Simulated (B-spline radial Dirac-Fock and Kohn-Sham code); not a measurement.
**At⁶⁶⁺: scattering cross sections and density moments**

System: the At⁶⁶⁺ ion, [Ar] 3d1.

Calculated with an atomic code on a B-spline grid, using Dirac-Fock densities.

```
Sum of ⟨r⟩                          : 1.887 bohr
Sum of ⟨r²⟩                         : 0.2817 bohr²
Sum of ⟨1/r⟩                        : 490.98 per bohr
Langevin diamagnetic susceptibility : -0.223 × 10⁻⁶ cm³/mol
Lamb shielding (α²/3)Σ⟨1/r⟩         : 8715 ppm
```

Coherent scattering is the Thomson cross section weighted by f₀², without anomalous dispersion; incoherent scattering is Klein-Nishina weighted by S. The Lamb formula is the non-relativistic shielding expression. Electron correlation is left out. A dash stands where the photon energy is too low for the impulse approximation behind that column.

```
hν (keV)  coherent (b)  incoherent (b)  incoherent per electron (b)
       1         240.0               –                            –
      10         224.1               –                            –
      30         144.8               –                            –
      50         87.79           3.986                        0.210
     100         37.35           5.582                        0.294
     200         12.64           6.000                        0.316
     500         2.574           5.032                        0.265
    1000        0.6967           3.868                        0.204
```

Incoherent scattering overtakes coherent scattering between 200 and 500 keV.
